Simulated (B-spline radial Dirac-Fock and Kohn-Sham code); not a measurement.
Scattering functions of W

System: neutral tungsten in the configuration [Xe] 4f14 5d5 6s1 (an excited configuration).

These are calculated numbers from a B-spline atomic structure program; the model is Dirac-Fock orbitals of the configuration average with a finite nucleus. f₀ is the Fourier transform of the spherical electron density, S the Waller-Hartree incoherent function, and s = sin θ/λ.

```
s (Å⁻¹)      f₀       S
      0  74.000   0.000
   0.05  72.821   1.542
    0.1  69.912   4.476
   0.15  66.317   7.251
    0.2  62.608   9.833
   0.25  58.981  12.316
    0.3  55.505  14.699
   0.35  52.222  16.981
    0.4  49.153  19.159
   0.45  46.304  21.217
    0.5  43.667  23.140
    0.6  38.962  26.565
    0.7  34.891  29.511
    0.8  31.340  32.135
    0.9  28.246  34.541
      1  25.578  36.776
    1.1  23.311  38.865
    1.2  21.413  40.828
    1.4  18.547  44.438
    1.6  16.573  47.655
    1.8  15.104  50.452
      2  13.871  52.823
    2.5  11.091  57.225
      3   8.682  60.248
    3.5   6.922  62.522
      4   5.803  64.319
      5   4.642  66.963
      6   3.893  68.774
```

f₀ starts at the number of electrons, 74, and has fallen to half at s ≈ 0.65 Å⁻¹. The sum of ⟨r²⟩ over the electrons is 67.71 bohr². It fixes the forward electron scattering factor, f_e(0) = (a₀/3)Σ⟨r²⟩ = 11.944 Å.
